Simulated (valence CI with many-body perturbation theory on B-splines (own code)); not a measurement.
## Lr⁷⁰⁺: fill in the table

Level of theory: valence CI with perturbative core correlation (CI+MBPT): five valence electrons over a frozen Dirac-Fock core [Ar] 3d10, a basis of 9 s, 9 p, 8 d, 6 f, 3 g, 1 h functions for each j, with the one-electron correlation potential Σ1 (screened to all orders), the two-electron term Σ2, the three-electron term Σ3, Breit, model QED; selected single and double excitations, second order for the rest (own B-spline code, finite nucleus).

No measured spectrum was set against this ion. As an estimate, large intervals hold to a few tenths of a per cent, small ones and those within an open d or f shell to about a per cent. Among the levels kept, up to 550 cm⁻¹ of a level comes from second order outside the variational space, and about a tenth of that is noise between levels of different J, which matters for small intervals.

| Level | E (Ry) |
| --- | --- |
| (4s^2 4p1/2^2 4p3/2) J=3/2 | 0.000 |
| (4s^2 4p1/2^2 4d3/2) J=3/2 | 19.302 |
| (4s^2 4p1/2^2 4d5/2) J=5/2 | ? |
| (4s^2 4p1/2 4p3/2^2) J=3/2 | 41.979 |
| (4s^2 4p1/2 4p3/2^2) J=5/2 | 42.563 |
| (4s^2 4p1/2 4p3/2^2) J=1/2 | 43.396 |
| (4s^2 4p1/2^2 4f5/2) J=5/2 | 49.300 |
| (4s^2 4p1/2^2 4f7/2) J=7/2 | ? |
| (4s 4p1/2^2 4p3/2^2) J=5/2 | 55.564 |
| (4s 4p1/2^2 4p3/2^2) J=1/2 | 57.372 |
| (4s 4p1/2^2 4p3/2^2) J=3/2 | 57.500 |
| (4s^2 4p1/2 4p3/2 4d3/2) J=5/2 [a] | ? |
| (4s^2 4p1/2 4p3/2 4d3/2) J=3/2 [a] | ? |
| (4s^2 4p1/2 4p3/2 4d3/2) J=1/2 [a] | ? |
| (4s^2 4p1/2 4p3/2 4d3/2) J=7/2 | 61.779 |
| (4s^2 4p1/2 4p3/2 4d3/2) J=5/2 [b] | ? |
| (4s^2 4p1/2 4p3/2 4d3/2) J=3/2 [b] | 63.831 |
| (4s^2 4p1/2 4p3/2 4d3/2) J=1/2 [b] | 63.910 |
| (4s^2 4p1/2 4p3/2 4d5/2) J=7/2 [a] | 69.353 |
| (4s^2 4p1/2 4p3/2 4d5/2) J=9/2 | 70.051 |

Levels are named by their leading jj configuration (3d3/2^4 stands for four electrons in 3d with j = 3/2), which in mixed levels can hold well under half, so a name can repeat and another be missing. Letters in brackets count levels of one name in rising energy.

Question: The levels stand in rising order. What does the calculation give for the missing energies?

Answer: (4s^2 4p1/2^2 4d5/2) J=5/2 28.450; (4s^2 4p1/2^2 4f7/2) J=7/2 52.159; (4s^2 4p1/2 4p3/2 4d3/2) J=5/2 [a] 61.128; (4s^2 4p1/2 4p3/2 4d3/2) J=3/2 [a] 61.247; (4s^2 4p1/2 4p3/2 4d3/2) J=1/2 [a] 61.248; (4s^2 4p1/2 4p3/2 4d3/2) J=5/2 [b] 63.536.

The run behind this took 3.9 min of wall time on one thread of Arm Neoverse V1. The host was shared with other jobs.
